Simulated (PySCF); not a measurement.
Isomers of C5H16O2Si2, one GFN2-xTB conformer each. Single-point energies are computed at PBE0/pcSseg-1 (PySCF, gas phase, no added dispersion term), electronic only.

**Question.** Rank them by PBE0/pcSseg-1 energy, lowest first (kcal/mol).
A. `[CH3:1][SiH2:2][O:3][Si@@H:4]([CH3:5])[O:6][CH:7]([CH3:8])[CH3:9]` with C1–Si2–O3–Si4 -28°, Si2–O3–Si4–C5 -63°, O3–Si4–O6–C7 44°, Si4–O6–C7–C8 88°
B. `[CH3:1][CH2:2][C@:3]([CH2:4][OH:5])([O:6][SiH3:7])[SiH2:8][CH3:9]` with C1–C2–C3–C4 -70°, C2–C3–C4–O5 -52°, C3–C4–O5–H -51°, C2–C3–O6–Si7 157°, C2–C3–Si8–C9 53°
C. `[CH3:1][CH2:2][C@:3]([CH3:4])([CH2:5][SiH2:6][OH:7])[O:8][SiH3:9]` with C1–C2–C3–C4 -57°, C2–C3–C5–Si6 -176°, C3–C5–Si6–O7 22°, C5–Si6–O7–H 6°, C2–C3–O8–Si9 53°

**Answer.** A (0.0), C (51.0), B (84.6).

As drawn, the highest has an O–H bond, which the lowest lacks. GFN2-xTB itself gives, in the same order: 0.0, 22.8, 70.7. Both levels put the same isomer lowest; measured from each level's own lowest isomer, the values differ by up to 28.2 kcal/mol (CC[C@](C)(C[SiH2]O)O[SiH3]: 22.8 against 51.0).

**Question.** Which frontier levels, dipoles and rotational constants go with these structures?

**Answer.** 
```
                    SMILES  HOMO (eV, PBE0/pcSseg-1)  LUMO (eV)  dipole (D)       A, B, C (MHz)
  C[SiH2]O[Si@@H](C)OC(C)C                     -7.89       0.91        1.21  1268, 802.7, 612.6
CC[C@](C)(C[SiH2]O)O[SiH3]                     -8.01       0.14        2.95  1525, 870.2, 676.1
CC[C@](CO)(O[SiH3])[SiH2]C                     -7.46       0.20        1.36  1214, 989.0, 684.7
```

Run times: 3 timed runs behind this (PBE0/pcSseg-1 NMR shielding; inputs of 25 atoms) took 1.9 to 2.3 min of wall time each, on one thread of Arm Neoverse N1 or Intel Xeon at 2.5 GHz. The hosts were shared with other jobs, which can slow a run.
